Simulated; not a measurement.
Reactions of `FC(F)OC(F)(F)F`.

Program: an electronic-structure code. Geometries: PBE0-D4/def2-TZVP. ΔE: electronic, gas phase. CCSD(T)/CBS is the MP2 limit (def2-TZVPP, def2-QZVPP) plus CCSD(T) − MP2 in def2-TZVPP, frozen cores. def2 core potentials past Kr. For Te outer-core shells are correlated without core-valence functions, which leaves a few kJ/mol of doubt a bond. Each species was taken in one conformer, which may not be the lowest.

Q: Order these by ΔE at CCSD(T)/CBS, lowest first. (An estimate is asked.)
A. `FC(F)OC(F)(F)F` + ethanol → `CCOC(F)(F)F` + `OC(F)F`
B. `FC(F)OC(F)(F)F` + ethanol → `CCOC(F)F` + `OC(F)(F)F`
C. `FC(F)OC(F)(F)F` + `OC(F)CF` → `FCC(F)OC(F)F` + `OC(F)(F)F`
D. `FC(F)OC(F)(F)F` + H₂Te → `FC(F)(F)[TeH]` + `OC(F)F`

A: A (-12.7 kcal/mol), B (-10.2 kcal/mol), C (-5.0 kcal/mol), D (-0.1 kcal/mol).

Largest T1 diagnostic: 0.012, for `FC(F)(F)[TeH]`.

Wall times of runs on species here: PBE0-D4/def2-TZVP vibrational analysis (8 runs), 1.5 s to 3.2 min each. They ran on 2 to 4 threads of Arm Neoverse V2 (where recorded), plus one NVIDIA H100 GPU for one of the runs. Some shared hosts and GPUs; development build.
